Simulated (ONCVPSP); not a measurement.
What the settings do to the ONCV potential of thorium (Th)

Base potential:

* Element: thorium (Th)
* Generator: ONCVPSP 4.0.1
* Type: optimised norm-conserving Vanderbilt (ONCV)
* Functional: PBE
* Relativity: scalar-relativistic
* Frozen core: [Xe] 4f14 5d10
* Valence charge: 12
* Reference configuration: 6s2 6p6 6d2 7s2
* Partial waves: 6s+7s: rc 2.55 bohr, ncon 4, nbas 8, qcut 3.8 1/bohr, 2 projectors; 6p: rc 2.35 bohr, ncon 4, nbas 8, qcut 4.8 1/bohr, 2 projectors, debl 2.2 Ha; 6d: rc 4.00 bohr, ncon 3, nbas 8, qcut 3.4 1/bohr, 2 projectors, debl 3.9 Ha; f scattering state at 0.29 Ha: rc 3.50 bohr, ncon 4, nbas 8, qcut 3.1 1/bohr, 1 projector
* Local potential: polynomial inside 2.05 bohr (lpopt 5, dvloc0 0 Ha)
* Core correction: Teter function fitted to the true core (icmod 2), fcfact 0.5

In the f channel the program set the typed energies aside and used -0.140 Ha.

Cutoffs, loose and tight: the cutoffs (Ha) at which the residual kinetic energy of the hardest occupied pseudo-wave falls to 1 and 0.1 mHa per electron. They do not see the model core or the augmentation charge, which bear on the density cutoff. Test errors are all-electron minus pseudo excitation energies from the reference, over the configurations 6s2 6p6 6d2 7s1; 6s2 6p6 6d2 7s0; 6s2 6p6 6d1 7s0; 6s2 6p6 6d2 7s1.5. A dash means not determined; rows that change the core or the reference have their own tests.

```tsv
change	outcome	cutoff, loose	cutoff, tight	bound ghosts	GHOST(+) flags above zero	largest test error (meV)
base	generated, projector energies reset by the program	9.0 Ha	12 Ha	none	s, d	-203
local potential polynomial inside 2.05 bohr (lpopt 5, dvloc0 -2 Ha)	generated, projector energies reset by the program	9.0 Ha	12 Ha	none	s, p, d, f	-202
local potential polynomial inside 2.05 bohr (lpopt 5, dvloc0 -1 Ha)	generated, projector energies reset by the program	9.0 Ha	12 Ha	none	s, p, d	-202
local potential polynomial inside 2.05 bohr (lpopt 5, dvloc0 0.5 Ha)	generated, projector energies reset by the program	9.0 Ha	12 Ha	none	s, d	-203
local potential polynomial inside 2.05 bohr (lpopt 5, dvloc0 1.5 Ha)	generated, projector energies reset by the program	9.0 Ha	12 Ha	none	d	-203
local potential polynomial inside 2.05 bohr (lpopt 5, dvloc0 3 Ha)	generated, projector energies reset by the program	9.0 Ha	12 Ha	none	d	-204
local potential polynomial inside 2.05 bohr (lpopt 5, dvloc0 4.5 Ha)	generated, projector energies reset by the program	9.0 Ha	12 Ha	none	d	-205
local potential polynomial inside 2.05 bohr (lpopt 5, dvloc0 5 Ha)	generated, projector energies reset by the program	9.0 Ha	12 Ha	none	d	-211
local potential polynomial inside 2.05 bohr (lpopt 5, dvloc0 6.5 Ha)	generated, projector energies reset by the program	9.0 Ha	12 Ha	none	d	-202
local potential polynomial inside 2.05 bohr (lpopt 5, dvloc0 8 Ha)	generated, projector energies reset by the program	9.0 Ha	12 Ha	none	d	-203
local potential polynomial inside 2.05 bohr (lpopt 5, dvloc0 9.5 Ha)	generated, projector energies reset by the program	9.0 Ha	12 Ha	none	d	-203
```

Reading the sweep of the dvloc0 (base included, trends over the rows without a ghost): The loose cutoff stays near 9.0 Ha. The median size of the test errors (rows with all tests solved) stays near 85.6 meV.

Time and hardware: 11 timed runs behind this took 5 to 5.4 s of wall time each (median 5.2 s), on one thread (processor not recorded).
